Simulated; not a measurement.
Geometry optimisation, DFT PBE, scalar-relativistic, plane waves, PAW.

The input (input.yaml):

```yaml
crystal:
  lattice:
    - [7.53, 0.0, 0.0]
    - [-3.765, 6.521171, 0.0]
    - [0.0, 0.0, 12.0]
  atoms:
    - { symbol: B, position: [0.0, 0.0, 0.08333333] }
    - { symbol: "N", position: [0.22222222, 0.11111112, 0.08333333] }
    - { symbol: B, position: [1.0e-08, 0.33333335, 0.08333333] }
    - { symbol: "N", position: [0.22222223, 0.44444446, 0.08333333] }
    - { symbol: B, position: [1.0e-08, 0.6666667, 0.08333333] }
    - { symbol: "N", position: [0.22222224, 0.77777781, 0.08333333] }
    - { symbol: B, position: [0.33333333, 0.0, 0.08333333] }
    - { symbol: "N", position: [0.55555556, 0.11111112, 0.08333333] }
    - { symbol: B, position: [0.33333334, 0.33333335, 0.08333333] }
    - { symbol: "N", position: [0.55555557, 0.44444446, 0.08333333] }
    - { symbol: B, position: [0.33333335, 0.6666667, 0.08333333] }
    - { symbol: "N", position: [0.55555557, 0.77777781, 0.08333333] }
    - { symbol: B, position: [0.66666667, 0.0, 0.08333333] }
    - { symbol: "N", position: [0.88888889, 0.11111112, 0.08333333] }
    - { symbol: B, position: [0.66666667, 0.33333335, 0.08333333] }
    - { symbol: "N", position: [0.8888889, 0.44444446, 0.08333333] }
    - { symbol: B, position: [0.66666668, 0.6666667, 0.08333333] }
    - { symbol: "N", position: [0.88888891, 0.77777781, 0.08333333] }
    - { symbol: S, position: [0.94444445, 0.22222223, 0.2325], spin: 1.0 }
    - { symbol: H, position: [0.74074074, -0.18518519, 0.14] }
magnetization:
  spin_polarized: true
basis:
  ecutwfc: 420.0
kpoints:
  mp_grid: { grid: [2, 2, 1] }
hamiltonian:
  xc: pbe
scf:
  occupations: { method: gaussian, width: 0.02 }
  lower_state_search: "off"
relax:
  f_tol: 0.03
  max_steps: 60
  adjacent_minimum: "off"
```

Command:

```bash
$ dft run input.yaml --threads 2 --pin off --max-ram 5120MiB --backend cpu --events-out ev --progress --plain --runs-dir out
```

Task: Where does it end, and by what steps?

Result: The forces met the threshold. Limits of this set-up: slab without dipole correction. After 12 steps the energy has fallen by 4.009 eV; H20 moved furthest, 1.22 Å.

| step | energy less start (eV) | largest force component (eV/Å) | accepted |
| --- | --- | --- | --- |
| 0 | 0.0000 | 4.479 | yes |
| 1 | -1.8516 | 3.184 | yes |
| 2 | -2.6826 | 1.667 | yes |
| 3 | -3.0385 | 0.926 | yes |
| 4 | -3.3309 | 1.372 | yes |
| 5 | -3.7066 | 1.291 | yes |
| 6 | -3.8052 | 1.584 | yes |
| 7 | -3.9135 | 0.470 | yes |
| 8 | -3.9743 | 0.467 | yes |
| 9 | -3.9964 | 0.269 | yes |
| 10 | -4.0042 | 0.170 | yes |
| 11 | -4.0084 | 0.048 | yes |
| 12 | -4.0087 | 0.014 | yes |

```xyz
20
Lattice="7.5300 0.0000 0.0000 -3.7650 6.5212 0.0000 0.0000 0.0000 12.0000" Properties=species:S:1:pos:R:3
B 0.047 0.042 0.956
N 1.257 0.794 0.828
B -1.255 2.283 1.186
N 0.010 2.974 0.957
B -2.507 4.416 0.886
N -1.255 5.142 0.840
B 2.510 0.064 0.817
N 3.763 0.794 0.828
B 1.255 2.246 0.896
N 2.510 2.953 0.910
B -0.003 4.416 0.886
N 1.238 5.146 0.902
B 4.973 0.042 0.956
N 6.275 0.767 1.156
B 3.765 2.246 0.896
N 5.010 2.974 0.957
B 2.510 4.415 1.194
N 3.782 5.146 0.902
S 6.275 1.124 2.999
H 6.275 -2.096 2.519
```

Whether the end is a true minimum wasn't checked by a vibrational analysis.

The run took 85 s on 2 threads of Arm Neoverse V2, with other jobs on the host, peak memory 0.96 GiB.
